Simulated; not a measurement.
Species: H4O2, charge 1, multiplicity 2. It need not be the lowest isomer of its formula. 
Coordinates optimised at B3LYP-D3(BJ)/def2-TZVP:
```xyz
6

O     -1.1516    -0.0702     0.1397
H     -0.0897    -0.0508    -0.0059
H     -1.4965     0.6298     0.7235
H     -1.5405    -0.9373     0.3526
O      1.3123     0.1595    -0.1707
H      1.8413    -0.3556    -0.8223
```
Charge +1, spin multiplicity 2.

Parts of the frozen-core correlation energy in cc-pVDZ (hartree). Frozen orbitals: 2; correlated occupied orbitals by spin: 8 and 7; virtual: 38 and 39. UHF or UKS for open shells. No spin-orbit coupling. Non-relativistic.

```json
[
 {"term": "reference (HF)", "value": "-151.73689"},
 {"term": "MP2 opposite-spin", "value": "?"},
 {"term": "MP2 same-spin", "value": "?"},
 {"term": "CCSD correlation", "value": "-0.38543"},
 {"term": "(T)", "value": "?"},
 {"term": "CCSDT minus CCSD(T)", "value": "-0.00042"},
 {"term": "T1 diagnostic", "value": "0.008"},
 {"term": "largest doubles amplitude", "value": "0.029"},
 {"term": "<S^2> of the reference", "value": "0.756"}
]
```

Question: What belongs in the gaps?

Answer: 
- MP2 opposite-spin, value: -0.27155
- MP2 same-spin, value: -0.08949
- (T), value: -0.00601
